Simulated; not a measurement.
Species: H₄AlN₂, SMILES `[NH2][Al-][NH2]` (charge -1, multiplicity 3).

Q: Give a relaxed geometry from PBE0-D3(BJ)/def2-TZVPD run with an electronic-structure code.

A: One answer among several that fit: the end point of this relaxation (other conformers can exist; outside a Z-matrix the atoms follow the SMILES, hydrogens last).
Z-matrix (Å, degrees):
```
Al
N 1 1.8588
H 2 1.0110 1 116.57
H 2 1.0110 3 107.89 1 133.38
N 1 1.8588 2 121.53 3 -115.32
H 5 1.0110 1 116.56 2 115.32
H 5 1.0110 6 107.90 1 -133.37
```
